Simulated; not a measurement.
Exchange energies: the exact (Fock) value of the Kohn-Sham orbitals and density-functional approximations, in hartree. Species: Os3+ [Xe] 4f14 5d5; In3+ [Kr] 4d10; P4+ [Ne] 3s1. Method: non-relativistic Kohn-Sham, PBE, spin-polarised, spherical densities, point nucleus; computed with a radial shooting solver on a logarithmic mesh with Libxc functionals. Every spin shell is full or empty, so the densities are truly spherical. Functionals are evaluated on that one density, not self-consistently.

functional      Os3+      In3+       P4+
exact       -316.204  -153.158  -21.2992
LDA          -304.06   -145.59   -19.514
B88          -316.62   -153.14   -21.293
PBEsol       -310.59   -149.61   -20.519
revPBE       -315.60   -152.67   -21.273
PW91         -316.54   -153.08   -21.257
PW86         -315.24   -152.81   -21.405
OPTX         -322.23   -155.00   -21.299
WC           -314.38   -151.76   -20.932
B86b         -316.42   -153.09   -21.308
G96          -317.87   -153.64   -21.317
APBE         -317.21   -153.58   -21.419
MVS          -316.60   -153.27   -21.250

Run times: 3 timed runs behind this took 0.17 to 0.41 s of wall time each, on one thread (processor not recorded).
